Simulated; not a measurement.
Results of a calculation; reference values are marked as such.
Kinetic energies: the exact non-interacting value of the Kohn-Sham orbitals and orbital-free approximations, as 100 (|E| - |E exact|)/|E exact|, negative where the magnitude is too small. Species: No2+ [Rn] 5f14; Rb4+ [Ar] 3d10 4s2 4p3; Sr [Kr] 5s2. Code: a radial shooting solver on a logarithmic mesh with Libxc functionals. Model: non-relativistic Kohn-Sham, exchange-only B88, spin-polarised, spherical densities, point nucleus. Every spin shell is full or empty, so the densities are truly spherical. Functionals are evaluated on that one density, not self-consistently.

| functional | No2+ | Rb4+ | Sr |
|---|---|---|---|
| exact (hartree) | 32789.4 | 2934.04 | 3131.58 |
| Thomas-Fermi | -4.26 | -5.83 | -5.76 |
| TF + vW | +28.35 | +40.21 | +39.75 |
| TF + vW/9 | -0.63 | -0.72 | -0.71 |
| TF + vW/5 | +2.26 | +3.38 | +3.34 |
| LC94 | +0.04 | +0.04 | +0.06 |
| Perdew 92 | -0.63 | -0.71 | -0.70 |
| Pearson | -0.76 | -1.06 | -1.02 |
| LKT | +14.53 | +21.63 | +21.33 |
| PG1 | +11.30 | +17.09 | +16.83 |
| DePristo-Kress | -0.19 | -0.08 | -0.07 |
| Ernzerhof | -0.45 | -0.37 | -0.38 |

Cost: 3 timed runs behind this took 0.27 to 0.54 s of wall time each, on one thread (processor not recorded).
